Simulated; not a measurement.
One change: `C[O][SnH]([OH])[Br]` becomes `[OH][SnH]([Br])[Br]`.

PBE0-D4/def2-TZVP geometries, multiplicity 1. Each molecule was computed in one conformer, which needn't be the lowest.

Elements past krypton have def2 core potentials. Scalar relativity is left out up to krypton. Spin–orbit coupling is left out; it splits and shifts lone-pair levels of the heavy atoms by tenths of an eV.

```tsv
property	`C[O][SnH]([OH])[Br]`
LUMO energy (B3LYP/def2-TZVPP) / eV	-1.78
LUMO energy (PBE0/def2-TZVPP) / eV	-1.46
size of the dipole moment (B3LYP/def2-TZVPP) / D	1.38
HOMO–LUMO gap (B3LYP/def2-TZVPP) / eV	6.11
HOMO–LUMO gap (PBE0/def2-TZVPP) / eV	6.68
size of the dipole moment (ωB97M-V/def2-TZVPP) / D	1.37
```

Problem. Give the same properties after the change, and the shifts. (Best estimate.)

Solution. The calculation gave: 
| property | `[OH][SnH]([Br])[Br]` | shift |
| --- | --- | --- |
| LUMO energy (B3LYP/def2-TZVPP) / eV | -2.41 | -0.63 |
| LUMO energy (PBE0/def2-TZVPP) / eV | -2.10 | -0.64 |
| size of the dipole moment (B3LYP/def2-TZVPP) / D | 0.57 | -0.81 |
| HOMO–LUMO gap (B3LYP/def2-TZVPP) / eV | 5.92 | -0.19 |
| HOMO–LUMO gap (PBE0/def2-TZVPP) / eV | 6.51 | -0.17 |
| size of the dipole moment (ωB97M-V/def2-TZVPP) / D | 0.61 | -0.76 |

With PBE0 the HOMO falls by 0.47 eV and the LUMO falls by 0.64 eV, so the gap narrows by about 0.17 eV. PBE moves the HOMO by -0.74 eV and ωB97M-V by -0.28 eV. Dipoles are sizes alone; their direction can turn.

B3LYP here is the variant with VWN-RPA as its local correlation; programs differ in this.

Positive LUMOs are unbound, so they and the gaps depend on the basis.

Wall times of runs on species here (6 to 10 atoms): PBE0-D4/def2-TZVPP single point (2 runs), 3 to 7 s each on 2 to 4 threads; B97M-V/def2-TZVPP single point, 7.5 s on 4 threads; PBE0-D4/def2-TZVP relaxation (2 runs), 30 to 50 s each on 2 to 4 threads, plus one NVIDIA H100 GPU for one of the runs; PBE0-D4/def2-TZVP vibrational analysis, 1.8 min on 4 threads. They ran on AMD EPYC 7R13 or Arm Neoverse V2. The hosts and some GPUs were shared with other jobs. The program was a development build.
